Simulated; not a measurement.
Reactions of BF$_{2}$HSe (`FB(F)[SeH]`).

Isolated molecules relaxed with PBE0-D4/def2-TZVP; ΔE leaves out vibrations. CCSD(T)/CBS is the MP2 limit (def2-TZVPP, def2-QZVPP) plus CCSD(T) − MP2 in def2-TZVPP, frozen cores. This one scheme is used for every species. DFT in def2-TZVPP. def2 core potentials past Kr. For Ga, I, Se outer-core shells are correlated without core-valence functions, which leaves a few kJ/mol of doubt a bond. Scalar relativity is left out up to krypton. Each species was taken in one conformer, which may not be the lowest.

```
                                                       reaction  CCSD(T)/CBS(def2) (kJ/mol)
          `FB(F)[SeH]` + `O=CC1CO1` → `FB(F)C1CO1` + `O=C[SeH]`                          51
         `FB(F)[SeH]` + `B1[SiH2]S1` → `[SeH][SiH]1BS1` + `FBF`                         -19
                           `FB(F)[SeH]` + H₂S → `FB(F)S` + H₂Se                          -6
  `FB(F)[SeH]` + `[CH3][GaH][F]` → `FB[SeH]` + `F[CH2][GaH][F]`                         261
          `FB(F)[SeH]` + `C=C(Cl)I` → `FB(F)I` + `C=C(Cl)[SeH]`                          -1
`FB(F)[SeH]` + `CSC#[C][AlH2]` → `CSC#C[SeH]` + `F[B](F)[AlH2]`                         194
        `FB(F)[SeH]` + `CC[SiH2]N` → `NB(F)F` + `CC[SiH2][SeH]`                           ?
     `FB(F)[SeH]` + `O=[CH][GaH2]` → `O=CB(F)F` + `[GaH2][SeH]`                           ?
                          `FB(F)[SeH]` + HCl → `FB(F)Cl` + H₂Se                         -20
      `FB(F)[SeH]` + `O=CC[SiH3]` → `O=CC([SiH3])[SeH]` + `FBF`                           ?
```

Problem. Fill in the missing values. (Best estimate.)

Solution. The program gave: `FB(F)[SeH]` + `CC[SiH2]N` → `NB(F)F` + `CC[SiH2][SeH]`: -82.0 kJ/mol; `FB(F)[SeH]` + `O=[CH][GaH2]` → `O=CB(F)F` + `[GaH2][SeH]`: -74.0 kJ/mol; `FB(F)[SeH]` + `O=CC[SiH3]` → `O=CC([SiH3])[SeH]` + `FBF`: +88.4 kJ/mol.

Largest T1 diagnostic: 0.017, for `B1[SiH2]S1`.

Wall-clock times of runs on species here (2 to 13 atoms): PBE0-D4/def2-TZVPP single point (29 runs), 0.2 to 7.5 s each; MP2/def2-QZVPP single point (23 runs), 4.9 to 34 s each; PBE0-D4/def2-TZVP relaxation (29 runs), 0.6 s to 1.8 min each; PBE0-D4/def2-TZVP vibrational analysis (25 runs), 1.5 s to 2.8 min each. They ran on 2 to 4 threads of various AMD EPYC and Arm Neoverse processors (where recorded). Some hosts were shared, and the program was a development build.
